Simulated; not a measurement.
The gradient vanishes at this geometry of HfBr4 (point group Td).

```xyz
5

Hf     0.0000     0.0000     0.0000
Br     1.9662    -0.5387    -1.4310
Br     0.7458     0.2973     2.3578
Br    -1.0623     2.1036    -0.8064
Br    -1.6497    -1.8623    -0.1204
```
Charge 0, spin multiplicity 1.

Task: Minimum or saddle, according to B3LYP (VWN5)/def2-TZVP with def2 ECPs, unrestricted?

Result: Minimum. Modes (cm⁻¹): 62, 62, 70, 70, 70, 227 (the lowest ones). No other multiplicity that converged ends lower. At this point <S²> = 0.00. Spin–orbit coupling is left out, which matters for heavy atoms.
